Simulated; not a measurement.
Reactions of CH$_{6}$FGeNO (`[CH3][Ge]([NH2])([OH])[F]`).

Gas-phase electronic energies from the program, PBE0-D4/def2-TZVP geometries. CCSD(T)/CBS adds triple-zeta CCSD(T) − MP2 to the extrapolated MP2 energy (def2 sets, frozen cores). def2 core potentials past Kr. For Ge, Nb outer-core shells are correlated without core-valence functions, which leaves a few kJ/mol of doubt a bond. Scalar relativity is left out up to krypton. Each species was taken in one conformer, which may not be the lowest.

(1) Order these by ΔE at CCSD(T)/CBS, lowest first. (Estimate.)
A. `[CH3][Ge]([NH2])([OH])[F]` + `[CH3][Nb](=[NH])([F])[Cl]` → `[CH3][Ge]([CH3])([OH])[F]` + `[NH]=[Nb]([NH2])([F])[Cl]`
B. `[CH3][Ge]([NH2])([OH])[F]` + `[AlH2][BH]Cl` → `[CH3][Ge]([NH2])([F])[Cl]` + `O[BH][AlH2]`
C. `[CH3][Ge]([NH2])([OH])[F]` + `COCCO` → `COCCOC` + `[NH2][GeH]([OH])[F]`
D. `[CH3][Ge]([NH2])([OH])[F]` + `[SiH3]O[SiH2]S` → `CS[SiH2]O[SiH3]` + `[NH2][GeH]([OH])[F]`

Largest T1 diagnostic: 0.020, for `[NH]=[Nb]([NH2])([F])[Cl]`.

## Answers

(1) A (-83.0 kJ/mol), B (-70.2 kJ/mol), D (+57.4 kJ/mol), C (+98.6 kJ/mol).

Wall times of runs on species here: PBE0-D4/def2-TZVP vibrational analysis (9 runs), 17 s to 5 min each. They ran on 2 to 4 threads of various AMD EPYC, Arm Neoverse and Intel Xeon processors (where recorded), plus one NVIDIA H100 GPU for 2 of the runs. Some shared hosts and GPUs; development build.
